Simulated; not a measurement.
Species: Zr4+. Configuration: [Ar] 3d10 4s1 4p6 4d1 (not the ground configuration).

All-electron calculation, scalar-relativistic Kohn-Sham, LDA (Slater exchange, Perdew-Wang correlation), spin-unpolarised, spherical densities, point nucleus. Program: a radial shooting solver on a logarithmic mesh with Libxc functionals.

Energy parts (eV):
total: -97680.662
kinetic: 100409.926
electron-nucleus: -233651.077
Hartree: 38512.281
exchange-correlation: -2951.792

Orbitals (lengths in bohr, moments of r in powers of bohr; r(max) is where P^2 peaks; r(90%) holds 90 % of the orbital's charge):
orbital,occ.,eigenvalue (eV),r(max),r(90%),<r>,<1/r>
1s,2,-17847.56,0.02417,0.0664,0.03711,41.21
2s,2,-2514.821,0.1371,0.252,0.1628,9.238
2p,6,-2249.603,0.1095,0.231,0.1418,9.009
3s,2,-451.1135,0.4086,0.680,0.4591,3.137
3p,6,-364.6952,0.4023,0.700,0.4623,2.982
3d,10,-222.3904,0.3464,0.727,0.4517,2.744
4s,1,-98.3857,1.063,1.71,1.179,1.153
4p,6,-75.3574,1.152,1.91,1.300,1.030
4d,1,-42.3633,1.418,2.52,1.667,0.7834
5s,0,-34.2776,2.493,3.75,2.647,0.5011
5p,0,-27.7830,2.816,4.25,2.988,0.4444

The highest occupied level is 4d at -42.363 eV. Summed over all electrons, <r^2> = 20.98 bohr^2, which gives a Langevin (diamagnetic) susceptibility term of -16.6 x 10^-6 cm^3/mol.

The calculation behind this needed 0.11 s of wall time on one thread (processor not recorded).
